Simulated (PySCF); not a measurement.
Gas-phase reaction: 5 CH3CF3 + C2HF = 4 CH2FCF3 + C4H8 (1-butene)

Method: PySCF energies plus ideal-gas RRHO corrections (1 bar). † marks an energy on the PBE0/def2-TZVP geometry and frequencies; other levels use their own. CCSD(T) freezes the core. 6-31G* has spherical d functions here. All species are closed-shell singlets. CCSD(T) isn't extrapolated to the basis-set limit.

```csv
level,"ΔH°(298 K), kJ"
CCSD(T)/def2-SVP†,40
HF/6-31G*,___
HF/def2-TZVP†,32
PBE0/def2-QZVP†,19
PBE0/def2-TZVP,___
```

Q: Some entries are withheld; supply them.

A: 
- HF/6-31G*, ΔH°(298 K), kJ: 42
- PBE0/def2-TZVP, ΔH°(298 K), kJ: 19
